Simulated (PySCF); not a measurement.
Bonds: W1-N2, W1-C8, W1-C10, W1-C12, W1-C14, W1-C16, N2-C3, C3-C4, C8-O9, C10-O11, C12-O13, C14-O15, C16-O17. C4 carries H5, H6, H7.

PySCF 2.14 calculation with geometry: PBE0-D3(BJ)/def2-SVP and shielding tensors at KT2/pcSseg-1 (def2-TZVP on W) (GIAO); single conformer, no solvent model, rapidly exchanging positions averaged, scalar relativity only through the core potential.

Chemical shifts δ = σref − σ; 13C and 1H against TMS; 15N vs NH3; H2O for 17O, all at this level.

```json
{"atoms": "O9", "nucleus": "17O", "count": "1", "δ (ppm)": "?"}
{"atoms": "C3", "nucleus": "13C", "count": "1", "δ (ppm)": "115.4"}
{"atoms": "N2", "nucleus": "15N", "count": "1", "δ (ppm)": "228.0"}
{"atoms": "C10/C12/C14/C16", "nucleus": "13C", "count": "4", "δ (ppm)": "189.3"}
{"atoms": "O11/O13/O15/O17", "nucleus": "17O", "count": "4", "δ (ppm)": "?"}
{"atoms": "H5/H6/H7", "nucleus": "1H", "count": "3", "δ (ppm)": "2.14"}
{"atoms": "C4", "nucleus": "13C", "count": "1", "δ (ppm)": "3.6"}
{"atoms": "C8", "nucleus": "13C", "count": "1", "δ (ppm)": "194.7"}
```

Task: Complete the table.

Result: 
- O9: 392.9 ppm, oxygen bonded to C
- O11/O13/O15/O17: 385.6 ppm, oxygen bonded to C

W is described by an effective core potential, so it has no shielding of its own here; spin–orbit effects on the atoms bonded to it, which can be large, are absent, and the values of these neighbours are rough. Shifts are as computed, not scaled to solution data. Of 1328 compounds with measured shifts, 309 miss one by over three times the rms of a fit or turn the order of signals round; such compounds aren't used in these exercises. Signals without a measured value on file couldn't be tested in this way. Unscaled 17O shifts of doubly bonded oxygen tend to come out too high, by tens of ppm or more. Experimental scales use liquid or dissolved standards, which lie at an offset from isolated NH3 (liquid NH3: subtract about 20 ppm) and H2O (liquid H2O: subtract about 36 ppm). Unscaled 15N shifts of sp2 nitrogen often come out too high even then, by a few to some tens of ppm.

Time and hardware: the KT2/pcSseg-1 W:def2-TZVP NMR shielding run behind this (17 atoms in its input) took 2.4 min (wall time) on 2 threads of Intel Xeon at 2.5 GHz, with a peak memory of 2.1 GiB. The host was shared with other jobs.
